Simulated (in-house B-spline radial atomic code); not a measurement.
Successive ionisation energies of thorium; each step leads to the configuration of the next row (after the last: [Ar] 3d10 4s2 4p2). NIST's values go from ground level to ground level; the uncertainty of those that are theory runs from under 0.1 % in few-electron ions to several per cent in heavy many-electron ones. Computed with an all-electron radial atomic-structure program (B-spline basis): non-relativistic Hartree-Fock, average of the configuration, point nuclei.

This level leaves out relativity, spin-orbit splitting included, which matters for heavy ions.

```csv
ion,configuration,ionisation energy (eV),tabulated value (eV),tabulated kind,computed minus tabulated (eV),highest orbital,largest mean radius (bohr)
Th45+,[Kr] 4d9,2471.2,2455,tabulated theory,16,4d,0.34616
Th46+,[Kr] 4d8,2540.0,2524,tabulated theory,16,4d,0.34478
Th47+,[Kr] 4d7,2609.4,2598,tabulated theory,11,4d,0.34341
Th48+,[Kr] 4d6,2679.4,2669,tabulated theory,10,4d,0.34204
Th49+,[Kr] 4d5,2750.0,2737,tabulated theory,13,4d,0.34068
Th50+,[Kr] 4d4,?,?,tabulated theory,?,?,?
Th51+,[Kr] 4d3,2893.0,2935,tabulated theory,-42,4d,0.33799
Th52+,[Kr] 4d2,?,?,tabulated theory,?,?,?
Th53+,[Kr] 4d1,?,?,tabulated theory,?,?,?
Th54+,[Ar] 3d10 4s2 4p6,3313.3,3375,tabulated theory,-62,4p,0.33403
Th55+,[Ar] 3d10 4s2 4p5,3383.1,3445,tabulated theory,-62,4p,0.3329
Th56+,[Ar] 3d10 4s2 4p4,3453.4,3522,tabulated theory,-69,4p,0.33178
Th57+,[Ar] 3d10 4s2 4p3,3524.2,3593,tabulated theory,-69,4p,0.33068
```

Problem. Fill in the row of Th50+.

Solution. ionisation energy (eV): 2821.2; tabulated value (eV): 2864; computed minus tabulated (eV): -43; highest orbital: 4d; largest mean radius (bohr): 0.33933.

Problem. Fill in the row of Th52+.

Solution. ionisation energy (eV): 2965.4; tabulated value (eV): 3013; computed minus tabulated (eV): -48; highest orbital: 4d; largest mean radius (bohr): 0.33666.

Problem. Fill in the row of Th53+.

Solution. ionisation energy (eV): 3038.4; tabulated value (eV): 3086; computed minus tabulated (eV): -48; highest orbital: 4d; largest mean radius (bohr): 0.33534.

Run times: 14 timed runs behind this needed 0.04 to 0.15 s of wall time each (median 0.07 s), on one thread (processor not recorded).
